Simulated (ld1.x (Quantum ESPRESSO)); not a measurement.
# Scattering properties, TM potential for ytterbium (Yb)

```json
{"Element": "ytterbium", "Generator": "ld1.x (Quantum ESPRESSO) 7.5", "Type": "norm-conserving Troullier–Martins (Kleinman–Bylander form)", "Functional": "LDA (PZ)", "Relativity": "scalar-relativistic", "Frozen core": "[Kr] 4d10", "Valence charge": "24", "Reference configuration": "4f14 5s2 5p6 5d0 6s1 6p0 (charge +1)", "Partial waves": "5p (bound): rc 1.45 bohr; 5d (bound, empty): rc 3.35 bohr; 4f (bound): rc 1.15 bohr; 5s (bound): rc 1.50 bohr", "Local potential": "the s channel", "Core correction": "none"}
```

Occupied shells without a wave of their own: 6s. They enter only through the test configuration that unscreens the potential.

The phase is arctan(r·u′/u) with u = r·R(r), unwrapped; energies in Ry, scanned from -7 to 5 Ry. A pole is an energy at which the radial function vanishes at the test radius. The pseudo phase is shifted by a multiple of π to meet the all-electron one at the reference energy, and phase errors are pseudo minus all-electron; the curves can meet again beyond the range given. Levels narrower than the energy grid can be missing from the lists of poles.

Question: For each channel, where are the poles, and over which energies does the pseudopotential scatter like the atom?

Answer:

| channel | radius (bohr) | reference energy (Ry) | poles, all-electron | poles, pseudo | unbroken range about the reference energy with phases within 0.05 rad | phase error 1 Ry above the reference energy (rad) |
| --- | --- | --- | --- | --- | --- | --- |
| s | 3.65 | -4.56 | 0.17, 4.67 | 0.09, 4.17 | below -1.0 | -0.000 |
| p | 3.65 | -2.53 | -2.52, 1.08 | -2.52, 1.06 | below 2.7 | -0.000 |
| d | 3.65 | -0.50 | -0.20, 2.82 | -0.20, 3.04 | below 0.8 | +0.015 |
| f | 3.65 | -0.74 | -0.72, 1.83 | -0.72, 1.85 | below 3.1 | +0.002 |

Phases in the f channel:

| E (Ry) | all-electron | pseudo |
| --- | --- | --- |
| -7.00 | 1.468 | 1.468 |
| -6.74 | 1.466 | 1.466 |
| -6.48 | 1.464 | 1.464 |
| -6.22 | 1.462 | 1.462 |
| -5.96 | 1.459 | 1.459 |
| -5.70 | 1.457 | 1.457 |
| -5.44 | 1.454 | 1.454 |
| -5.18 | 1.451 | 1.451 |
| -4.92 | 1.448 | 1.448 |
| -4.66 | 1.445 | 1.445 |
| -4.40 | 1.441 | 1.441 |
| -4.14 | 1.437 | 1.437 |
| -3.88 | 1.433 | 1.433 |
| -3.62 | 1.428 | 1.428 |
| -3.36 | 1.423 | 1.423 |
| -3.10 | 1.417 | 1.417 |
| -2.84 | 1.411 | 1.411 |
| -2.58 | 1.403 | 1.403 |
| -2.32 | 1.395 | 1.395 |
| -2.06 | 1.384 | 1.384 |
| -1.80 | 1.372 | 1.372 |
| -1.54 | 1.357 | 1.357 |
| -1.28 | 1.338 | 1.338 |
| -1.02 | 1.312 | 1.312 |
| -0.76 | 1.140 | 1.140 |
| -0.50 | -1.881 | -1.881 |
| -0.24 | -1.952 | -1.951 |
| 0.02 | -2.066 | -2.066 |
| 0.28 | -2.309 | -2.308 |
| 0.54 | -2.977 | -2.969 |
| 0.80 | -3.963 | -3.955 |
| 1.06 | -4.383 | -4.378 |
| 1.32 | -4.554 | -4.551 |
| 1.58 | -4.649 | -4.645 |
| 1.84 | -4.714 | -4.710 |
| 2.10 | -4.768 | -4.763 |
| 2.36 | -4.823 | -4.816 |
| 2.62 | -4.890 | -4.878 |
| 2.88 | -4.996 | -4.971 |
| 3.14 | -5.227 | -5.154 |
| 3.40 | -6.041 | -5.722 |
| 3.66 | -7.202 | -6.989 |
| 3.92 | -7.538 | -7.468 |
| 4.18 | -7.664 | -7.628 |
| 4.44 | -7.731 | -7.707 |
| 4.70 | -7.774 | -7.756 |
| 4.96 | -7.806 | -7.790 |

Run time: the run behind this needed 5.4 s of wall time on one thread (processor not recorded).
